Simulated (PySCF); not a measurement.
All of these have the formula C6H7FO2. Level of theory: TDDFT PBE0/def2-SVPD, vertical, gas phase, core orbitals frozen in the response in PySCF. Geometries: GFN2-xTB; one conformer of each isolated species. Triplets are in the Tamm–Dancoff approximation.

A. `COC1=C[C@@H](F)C=CO1`
B. `C[C@@H]1C(=O)CC(=O)[C@H]1F`
C. `FCOC1=CCC=CO1`

Lowest singlet levels (six at most, fewer where fewer were computed) with oscillator strengths:

1. 4.95 eV (f 0.007); 5.56 eV (f 0.009); 6.18 eV (f 0.006); 6.47 eV (f 0.000); 6.51 eV (f 0.003); 6.99 eV (f 0.004); T1 3.79 eV
2. 3.85 eV (f 0.001); 4.27 eV (f 0.001); 5.16 eV (f 0.006); 5.74 eV (f 0.009); 7.04 eV (f 0.001); 7.08 eV (f 0.007); T1 3.31 eV
3. 5.54 eV (f 0.031); 6.15 eV (f 0.017); 6.43 eV (f 0.045); 6.85 eV (f 0.006); 7.04 eV (f 0.003); 7.14 eV (f 0.018); T1 4.31 eV

**Question.** Match each spectrum to its molecule.

**Answer.** 1 = C, 2 = B, 3 = A.
- A: S1 at 5.54 eV, HOMO→LUMO (98%); Löwdin shares by element: HOMO carbon 52% or more, oxygen 24% (atoms not listed hold the other 24%); LUMO carbon 65% or more, oxygen 8% or more (atoms not listed hold the other 27%); HOMO -6.69 and LUMO -0.08 eV.
- B: S1 at 3.85 eV, HOMO→LUMO (79%), HOMO-1→LUMO (12%); Löwdin shares by element: HOMO oxygen 58%, carbon 20% or more (atoms not listed hold the other 22%); LUMO carbon 44% or more, oxygen 23% or more (atoms not listed hold the other 33%); HOMO -7.62 and LUMO -1.87 eV.
- C: S1 at 4.95 eV, HOMO→LUMO (99%); Löwdin shares by element: HOMO carbon 43% or more, oxygen 24% (atoms not listed hold the other 33%); LUMO carbon 70% or more (atoms not listed hold the other 30%); HOMO -6.13 and LUMO 0.00 eV; point group Cs, 1 of its 6 listed states under f = 0.0005.

Cost: 3 timed runs behind this (TDDFT PBE0/def2-SVPD; inputs of 16 atoms) took 36 to 51 s of wall time each, on one thread of Arm Neoverse V1 or Arm Neoverse V2. The hosts were shared with other jobs.
